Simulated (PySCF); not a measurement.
## Relaxation of singlet ISCl₃

All numbers come from PBE0 in PySCF with I def2-SVP with ECP28, S def2-SVP, Cl def2-SVP; scalar-relativistic core potentials, no spin–orbit coupling; density-fitted integrals. A (50,194) grid was used.

A hand-made square planar start, of C2v symmetry, held to at least that symmetry:

Coordinates in bohr (charge 0 multiplicity 1):
```
I     0.0000   -0.0704    0.0000
S     0.0000   -4.2845    0.0000
Cl    4.3842   -0.0704    0.0000
Cl    0.0000    4.3137    0.0000
Cl   -4.3842   -0.0704    0.0000
```

Question: What forces act on the atoms at the start (eV/Å)?

Answer: 
```
atom     Fx     Fy    Fz
  I1   0.00  -1.60  0.00
  S2   0.00  -2.36  0.00
 Cl3   2.54   0.28  0.00
 Cl4   0.00   3.41  0.00
 Cl5  -2.54   0.28  0.00
```

Question: What does it relax to?

Answer: It ends at C2v with I–Cl 2.478 Å (×2), I–Cl 2.571 Å, I–S 2.310 Å; Cl–I–Cl 87.1° (×2), Cl–I–Cl 174.2°, Cl–I–S 92.9° (×2), Cl–I–S 180.0°. A frequency run shows 2 imaginary modes, down to 208i cm⁻¹, so it is a higher-order saddle point. Other isomers or separated fragments may lie lower.

Question: How much energy is released, and in how many steps?

Answer: 79.4 kJ/mol in 6 steps.

Of two timed runs behind this (inputs of 5 atoms), the shorter took 15 s of wall time and the longer 44 s, on 4 threads (processor not recorded).
